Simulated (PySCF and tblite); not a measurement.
Values are calculated unless marked as measured or tabulated.
C7H14Ge, numbered as in [GeH3:1][CH:2]1[CH2:3][CH2:4][CH:5]=[CH:6][CH2:7][CH2:8]1.

Search: ETKDG and KDG, UFF, GFN2-xTB, 60 starts; geometries at GFN2-xTB. Free energies are B3LYP-D3(BJ)/def2-SVP (IEF-PCM, acetone) single points with GFN2-xTB rigid-rotor and vibrational terms (modes under about 100 cm⁻¹ blended into free rotors). Symmetry numbers and mirror images are counted. Conformers within 3 kcal/mol (GFN2-xTB free energy) were kept, 6 at most. (PySCF 2.14, tblite 0.8.)

Rotational constants are equilibrium values for the commonest isotopes; dipoles come from the energy level named and are polarised by its solvent model.

The 7-ring runs over atoms 2–3–4–5–6–7–8. Of a mirror pair one member is shown.

| conformer | shape | symmetry | weight % |
| --- | --- | --- | --- |
| 1 | 7-ring puckered (ring torsions 78, -62, 0, 62, -78, 66, -66°) | Cs | 70.9 |
| 2 | 7-ring puckered (ring torsions -82, 31, 4, 32, -82, 44, 44°) | C1 (pair) | 19.8 |
| 3 | 7-ring puckered (ring torsions -78, 62, 0, -62, 78, -65, 65°) | Cs | 9.2 |

Sets of constants, in random order:

```csv
set,A (MHz),B (MHz),C (MHz),abs μa (D),abs μb (D),abs μc (D)
P,2445,910,808,0.66,0.00,0.74
Q,3122,711,612,0.83,0.00,0.48
R,2914,782,686,0.77,0.29,0.59
```

Match each set to its conformer.

P is conformer 3, Q is conformer 1, R is conformer 2.

Time and hardware: the run behind this (22 atoms in its input) took 3.4 min on one thread of Arm Neoverse V1. The host was shared, so the time is rough.
